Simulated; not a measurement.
Species: Te3+. Configuration: [Kr] 4d10 5s1 5p1 5d1 (not the ground configuration).

Calculated with a radial shooting solver on a logarithmic mesh with Libxc functionals: Dirac Kohn-Sham, PBE, spin-unpolarised, spherical densities, finite nucleus; open shells are shared between the two j in proportion to 2j + 1; Fermi nuclear charge, rms radius 4.7423 fm.

Energy parts (eV):
| part | energy |
|---|---|
| total | -184864.789 |
| kinetic | 195494.854 |
| electron-nucleus | -447382.828 |
| Hartree | 71784.617 |
| exchange-correlation | -4761.432 |

Orbitals (lengths in bohr, moments of r in powers of bohr; <r^-3> diverges for s and p1/2):
| orbital | occ. | eigenvalue (eV) | <r> | <r^4> | <r^-3> | small-component weight |
|---|---|---|---|---|---|---|
| 1s1/2 | 2 | -31640.39 | 0.02781 | 2.872e-06 | - | 3.66e-02 |
| 2s1/2 | 2 | -4880.411 | 0.1194 | 0.0004916 | - | 7.80e-03 |
| 2p1/2 | 2 | -4574.956 | 0.1008 | 0.0003149 | - | 7.83e-03 |
| 2p3/2 | 4 | -4300.452 | 0.1064 | 0.0003752 | 4906 | 7.45e-03 |
| 3s1/2 | 2 | -999.4846 | 0.3218 | 0.02141 | - | 2.29e-03 |
| 3p1/2 | 2 | -873.8589 | 0.3122 | 0.02053 | - | 2.24e-03 |
| 3p3/2 | 4 | -822.6923 | 0.3236 | 0.02352 | 933.8 | 2.13e-03 |
| 3d3/2 | 4 | -601.0688 | 0.2946 | 0.01946 | 148.5 | 2.01e-03 |
| 3d5/2 | 6 | -590.3696 | 0.2983 | 0.02031 | 137.8 | 1.98e-03 |
| 4s1/2 | 2 | -199.1820 | 0.7641 | 0.6423 | - | 6.44e-04 |
| 4p1/2 | 2 | -155.9715 | 0.8003 | 0.8134 | - | 5.82e-04 |
| 4p3/2 | 4 | -146.2348 | 0.8285 | 0.9345 | 177.9 | 5.50e-04 |
| 4d3/2 | 4 | -77.1114 | 0.9535 | 1.929 | 21.18 | 4.11e-04 |
| 4d5/2 | 6 | -75.6196 | 0.9648 | 2.022 | 19.47 | 4.03e-04 |
| 5s1/2 | 1 | -45.2287 | 1.895 | 23.50 | - | 1.27e-04 |
| 5p1/2 | 0.333333 | -34.7162 | 2.143 | 39.30 | - | 1.00e-04 |
| 5p3/2 | 0.666667 | -33.4218 | 2.211 | 44.31 | 23.76 | 9.50e-05 |
| 5d3/2 | 0.4 | -19.5179 | 2.990 | 152.8 | 2.093 | 5.56e-05 |
| 5d5/2 | 0.6 | -19.3707 | 3.013 | 157.2 | 1.948 | 5.51e-05 |

The highest occupied level is 5d5/2 at -19.371 eV. The density falls to 0.001 e/bohr^3 at r = 4.12 bohr.

Time and hardware: the calculation behind this took 0.14 s of wall time on one thread (processor not recorded).
